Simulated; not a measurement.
`BOC([SiH3])Br` + CH₃NH₂ → `BNC` + `OC([SiH3])Br`  (ligand exchange at a B–O bond)

Calculated with an electronic-structure code (gas phase, PBE0-D4/def2-TZVP geometries, no zero-point term in ΔE). CCSD(T)/CBS is the MP2 limit (def2-TZVPP, def2-QZVPP) plus CCSD(T) − MP2 in def2-TZVPP, frozen cores. DFT in def2-TZVPP. For Br outer-core shells are correlated without core-valence functions, which leaves a few kJ/mol of doubt a bond. Scalar relativity is left out up to krypton. One conformer a species, not always the lowest.

```tsv
level	ΔE (kJ/mol)
r2SCAN0-D4	-31.7
PBE-QIDH	-30.7
HF/def2-SVP	-26.7
CCSD/CBS(def2)	-26.0
```

Problem. What does CCSD(T)/CBS give? (An estimate is asked.)

Solution. The calculation gave: -26.2 kJ/mol. The listed levels differ from it by -5.5, -4.5, -0.5, 0.2 kJ/mol.

Largest T1 diagnostic among the species: 0.012.

From BLYP to BHLYP (50 % exact exchange), in def2-TZVPP and without D4, ΔE moves by +4.8 kJ/mol. The D4 term adds +4.4 kJ/mol with B3LYP and +2.5 kJ/mol with PBE0; it sums over pairs of atoms, weighted by their polarisabilities, and B3LYP, whose exchange is more repulsive, gets the larger term. Leaving LDA and LC-ωPBE aside and taking each functional with its dispersion term where it has one, the values, not all of them listed here, spread over 9.2 kJ/mol, from PBE-D4 to BHLYP-D4.

CCSD(T)/CBS has its own doubt, a few kJ/mol and more with outer-core shells, so smaller differences from it don't rank the levels.

B3LYP here is the variant with VWN-RPA as its local correlation; programs differ in this.

Wall-clock times of runs on species here (7 to 11 atoms): PBE-D4/def2-TZVPP single point (4 runs), 0.9 to 2.9 s each on 2 to 4 threads; LC-wPBE/def2-TZVPP single point (3 runs), 0.85 to 3.1 s each on 4 threads; MP2/def2-QZVPP single point (4 runs), 4.6 to 26 s each on 2 to 4 threads; PBE0-D4/def2-TZVP vibrational analysis (4 runs), 25 s to 3 min each on 2 to 4 threads. They ran on Arm Neoverse V1 or Arm Neoverse V2 (where recorded). Some hosts were shared with other jobs. The program was a development build.
